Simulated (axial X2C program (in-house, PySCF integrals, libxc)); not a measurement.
## How the levels of BhF⁻ (d5 s2 p(π)0 orbitals) move with the bond length

Calculated with an axial X2C code built on PySCF integrals: two-component X2C with atomic mean-field Coulomb and Gaunt terms, basis Bh dyall-v3z, F dyall-av3z (cores contracted in-house). Orbitals come from Hartree–Fock averaged over the configuration Bh d5 s2 p(π)0; CI then distributes these electrons over the d, s, p(π) shells of Bh.

At R = 2.044 Å:

| Ω | energy (cm⁻¹) | g∥ | configuration |
| --- | --- | --- | --- |
| 1/2 | 0 | 1.78 | 97% d5 s2 |
| 3/2 | 442 | 5.44 | 97% d5 s2 |
| 5/2 | 532 | 8.73 | 96% d5 s2 |
| 5/2 | 8197 | 6.01 | 95% d5 s2 |
| 1/2 | 9474 | 1.80 | 94% d5 s2 |
| 3/2 | 9857 | 4.11 | 89% d5 s2 + 6% d4 s2 p(π)1 |
| 7/2 | 11089 | 9.32 | 91% d5 s2 |
| 3/2 | 11461 | 3.94 | 83% d5 s2 + 11% d4 s2 p(π)1 |
| 3/2 | 12474 | 4.27 | 90% d5 s2 |
| 1/2 | 12730 | 0.91 | 92% d5 s2 |
| 1/2 | 14293 | 0.42 | 92% d5 s2 |
| 5/2 | 14303 | 5.52 | 94% d5 s2 |
| 7/2 | 14840 | 8.00 | 95% d5 s2 |
| 9/2 | 14900 | 11.01 | 96% d5 s2 |

g∥ is the magnitude of 2⟨Lz + ge Sz⟩ for the +Ω component. The lowest 14 levels at most are listed.

At R = 1.972 Å:

```tsv
Ω	energy (cm⁻¹)	g∥	configuration
1/2	0	1.75	97% d5 s2
3/2	548	5.40	97% d5 s2
5/2	652	8.60	97% d5 s2
5/2	7957	5.98	96% d5 s2
1/2	9029	1.86	95% d5 s2
3/2	9849	4.18	90% d5 s2 + 6% d4 s2 p(π)1
7/2	10598	9.33	92% d5 s2
3/2	11154	4.30	78% d5 s2 + 18% d4 s2 p(π)1
3/2	11994	3.88	95% d5 s2
1/2	12765	0.86	93% d5 s2
5/2	14024	5.73	93% d5 s2
1/2	14182	0.08	93% d5 s2
7/2	14407	7.95	95% d5 s2
9/2	14505	10.95	97% d5 s2
```

The lowest level lies 589 cm⁻¹ above the lowest at the first distance.

Task: How does the gap from the lowest to the fifth level change between the two distances?

Result: From 9474 to 9029 cm⁻¹, a factor of 0.95.

There is no dynamic correlation: spin–orbit spacings and, for f shells, spacings inside one term are the most reliable numbers, splittings between terms come out too wide, and energies between configurations are not reliable, so the lowest level need not be the ground state of the molecule. For d shells the ligand-field splittings (σ, π, δ) and their order can be off by a thousand cm⁻¹ or more. At most 4 roots were kept for each Ω > 0 (twice that for Ω = 0) within 3.2 eV of the lowest, so higher up levels can be missing between those listed; levels with Ω > 0 are doubly degenerate and listed once, Ω = 0 levels singly. Some active spinors are only partly of the character that their shell is named for, so the shell names and counts are nominal. States that fill the shells left empty in the average are placed too high. For an anion, levels above electron detachment are held by the basis set.

Of two timed runs behind this (inputs of 2 atoms), the shorter took 2.7 s of wall time and the longer 3.2 s, on one thread of AMD EPYC 7R43 (Zen 3). The hosts were shared with other jobs, which can slow a run.
